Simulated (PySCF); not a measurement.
Geometry:
| atom | x (Å) | y (Å) | z (Å) |
| --- | --- | --- | --- |
| N1 | 0.401 | -1.556 | -2.598 |
| C2 | 0.251 | -0.968 | -1.612 |
| Ge3 | 0.000 | 0.000 | 0.001 |
| C4 | 1.645 | 0.083 | 0.944 |
| N5 | 2.649 | 0.134 | 1.517 |
| C6 | -1.308 | -0.874 | 1.064 |
| N7 | -2.104 | -1.410 | 1.712 |
| C8 | -0.587 | 1.759 | -0.404 |
| N9 | -0.943 | 2.833 | -0.650 |

Geometry: PBE0-D3(BJ)/def2-SVP; GIAO absolute shieldings from PySCF 2.14.0 with density-fitted response routines, gas phase, non-relativistic, averaged over equivalent atoms.

At PBE0/pcSseg-1 (177 basis functions, 22 s wall time on 1 thread of an Arm Neoverse V1, shared host):
| atoms | σ (ppm) |
| --- | --- |
| N1/N5/N7/N9 | -120.4 |
| C2/C4/C6/C8 | 72.2 |
| Ge3 | 1598.8 |

Predict the values at B3LYP/pcSseg-2 on the same geometry.

Answers


```json
{"atoms": "N1/N5/N7/N9", "σ at B3LYP/pcSseg-2": "-122.8", "change": "-2.4"}
{"atoms": "C2/C4/C6/C8", "σ at B3LYP/pcSseg-2": "64.7", "change": "-7.5"}
{"atoms": "Ge3", "σ at B3LYP/pcSseg-2": "1585.5", "change": "-13.3"}
```

The largest change is at Ge3 (germanium bonded to 4 C). Cost: 351 basis functions, 72 s wall time on 1 thread of an Arm Neoverse V1, shared host.

Relativistic effects, spin–orbit coupling among them, are left out; they matter for Ge and for the light atoms bonded to it.
